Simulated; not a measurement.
A set of 12 reactions (redistribution), with CCSD(T)/CBS values in kJ/mol:

```csv
reaction,ΔE
`[OH][GeH2][NH]CF` + `C[SiH](O)O[SiH3]` → `C[SiH](O)[O][GeH2][OH]` + `FCN[SiH3]`,23.6
`[CH3][GeH2][CH]=N` + `BO[CH2][AlH2]` → `[CH3][GeH2][CH2][AlH2]` + `BOC=N`,-95.7
`F[SiH](F)O[SiH3]` + `C=[CH][InH][F]` → `C=C[SiH](F)O[SiH3]` + `[F][InH][F]`,88.4
`C[Se][AlH][OH]` + `O[SiH2]SBF` → `[OH][AlH][S]BF` + `C[Se][SiH2]O`,-11.4
`O[SiH]1BO1` + `O=C(S)O[SiH3]` → `S[SiH]1BO1` + `O=C(O)O[SiH3]`,10.7
`F[SiH](Cl)I` + `[Cl][Al]1[CH2][NH]1` → `F[Si](Cl)(Cl)I` + `[CH2]1[NH][AlH]1`,61.4
`C[B](C)[GeH3]` + `N[SiH2][SiH2][SiH3]` → `[SiH3][SiH2][SiH2][GeH3]` + `CB(C)N`,-126.8
`CN([SiH2]O)[SiH2]O` + `N=C[SiH3]` → `N=C[SiH2]O` + `CN([SiH3])[SiH2]O`,3.4
`[F][Cd][O][SiH3]` + `N[Si]Br` → `[SiH3][O][Cd][Br]` + `N[Si]F`,-149.7
`N[SiH](F)P` + `[OH][AlH][SiH2]O` → `[OH][AlH][SiH2]P` + `N[SiH](O)F`,-52.4
`[CH3][AlH][C]1(O)BC1` + `F[SiH2]Cl` → `[CH3][AlH][Cl]` + `OC1([SiH2]F)BC1`,-64.9
`CN[SiH2]C=O` + `[SiH3][O][InH2]` → `O=C[SiH2]O[SiH3]` + `C[NH][InH2]`,-19.3
```

Isolated molecules relaxed with PBE0-D4/def2-TZVP; ΔE leaves out vibrations. CCSD(T)/CBS adds triple-zeta CCSD(T) − MP2 to the extrapolated MP2 energy (def2 sets, frozen cores). This one scheme is used for every species. DFT in def2-TZVPP. B3LYP here is the variant with VWN-RPA as its local correlation; programs differ in this. def2 core potentials past Kr. For Br, Cd, Ge, I, In, Se outer-core shells are correlated without core-valence functions, which leaves a few kJ/mol of doubt a bond. Scalar relativity is left out up to krypton. One conformer a species, not always the lowest. Close contacts that the SMILES don't draw, and that count in the energies: F···Al 2.04 Å in `[OH][AlH][S]BF`.

Question: Give the mean, mean absolute and largest difference (level minus CCSD(T)/CBS, kJ/mol) for: PBE-D4, r2SCAN-D4, ωB97X-V, B2PLYP, PBE0, B3LYP, MP2/def2-TZVPP, SCS-MP2/def2-TZVPP, CCSD(T)/def2-TZVPP, HF/def2-QZVPP, MP2/def2-QZVPP, SCS-MP2/def2-QZVPP, MP2/CBS(def2), CCSD/CBS(def2). (An estimate is asked.)

Answer: The calculation gave: 
```json
{"level": "PBE-D4", "mean": "0.1", "mean absolute": "7.8", "largest": "21.8"}
{"level": "r2SCAN-D4", "mean": "-0.9", "mean absolute": "4.2", "largest": "10.0"}
{"level": "ωB97X-V", "mean": "-1.3", "mean absolute": "3.5", "largest": "-9.6"}
{"level": "B2PLYP", "mean": "1.1", "mean absolute": "2.4", "largest": "6.9"}
{"level": "PBE0", "mean": "-1.2", "mean absolute": "4.9", "largest": "-14.0"}
{"level": "B3LYP", "mean": "2.2", "mean absolute": "4.5", "largest": "11.8"}
{"level": "MP2/def2-TZVPP", "mean": "-0.5", "mean absolute": "2.5", "largest": "8.2"}
{"level": "SCS-MP2/def2-TZVPP", "mean": "0.7", "mean absolute": "2.0", "largest": "5.0"}
{"level": "CCSD(T)/def2-TZVPP", "mean": "-0.2", "mean absolute": "1.9", "largest": "4.0"}
{"level": "HF/def2-QZVPP", "mean": "-0.8", "mean absolute": "10.2", "largest": "-29.7"}
{"level": "MP2/def2-QZVPP", "mean": "-0.3", "mean absolute": "2.2", "largest": "-8.1"}
{"level": "SCS-MP2/def2-QZVPP", "mean": "0.9", "mean absolute": "2.0", "largest": "-4.4"}
{"level": "MP2/CBS(def2)", "mean": "-0.3", "mean absolute": "2.3", "largest": "-8.4"}
{"level": "CCSD/CBS(def2)", "mean": "-0.1", "mean absolute": "2.1", "largest": "-6.7"}
```

The largest T1 diagnostic in the set is 0.017, for `[F][InH][F]` (customary mark 0.02).

CCSD(T)/CBS is a level of theory with its own doubt, and the functionals carry their triple-zeta basis error, so these figures describe this set and don't rank the functionals.

Wall times of runs on species here (4 to 15 atoms): PBE-D4/def2-TZVPP single point (48 runs), 0.95 to 14 s each on 2 to 8 threads, plus one NVIDIA H100 GPU for 5 of the runs; r2SCAN-D4/def2-TZVPP single point (48 runs), 1.6 to 11 s each on 2 to 8 threads, plus one NVIDIA H100 GPU for 5 of the runs; wB97X-V/def2-TZVPP single point (48 runs), 2.5 to 22 s each on 2 to 8 threads, plus one NVIDIA H100 GPU for 5 of the runs; MP2/def2-QZVPP single point (43 runs), 5.5 to 36 s each on 2 to 8 threads, plus one NVIDIA H100 GPU for 5 of the runs; PBE0-D4/def2-TZVP relaxation (48 runs), 8 s to 4.6 min each on 2 to 8 threads, plus one NVIDIA H100 GPU for 5 of the runs; PBE0-D4/def2-TZVP vibrational analysis (34 runs), 21 s to 4.8 min each on 2 to 8 threads, plus one NVIDIA H100 GPU for one of the runs. They ran on various AMD EPYC, Arm Neoverse and Intel Xeon processors (where recorded). Some hosts and some GPUs were shared, and the program was a development build.
